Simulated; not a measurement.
Values are calculated unless marked as measured or tabulated.
Species: Si II. Configuration: [Ne] 3s2 3p1. Code: a radial shooting solver on a logarithmic mesh with Libxc functionals. Model: non-relativistic Kohn-Sham, PBEsol, spin-unpolarised, spherical densities, point nucleus.

Local quantities along the radius. ELF = 1/(1 + alpha^2) is the electron localisation function; alpha = (tau - tau_W)/tau_unif compares the Pauli kinetic energy density with that of the uniform gas.

r (bohr),ELF,alpha
0.005179,1.000,0.008873
0.006637,1.000,0.009375
0.008505,1.000,0.01006
0.01081,1.000,0.01098
0.01385,1.000,0.01233
0.01775,1.000,0.01431
0.02275,1.000,0.01733
0.02892,1.000,0.02197
0.03706,0.999,0.03010
0.0475,0.998,0.04508
0.06086,0.994,0.07552
0.07799,0.979,0.1447
0.09915,0.912,0.3113
0.1271,0.639,0.7517
0.1628,0.283,1.593
0.2086,0.215,1.909
0.2652,0.417,1.182
0.3399,0.721,0.6217
0.4356,0.848,0.4227
0.5582,0.864,0.3972
0.7096,0.770,0.5466
0.9093,0.344,1.380
1.165,0.080,3.401
1.493,0.287,1.576
1.898,0.821,0.4673
2.432,0.867,0.3910
3.117,0.685,0.6779
3.994,0.257,1.702
5.078,0.033,5.424
6.507,0.002,23.72
8.338,0.000,150.5

On this mesh the ELF has minima near r = 0.18, 1.2 bohr, which separate the shells, and maxima near 0.49 (0.87), 2.2 (0.88).

The calculation behind this took 0.06 s of wall time on one thread of Intel Xeon Platinum 8488C. The host was shared, so the time is rough.
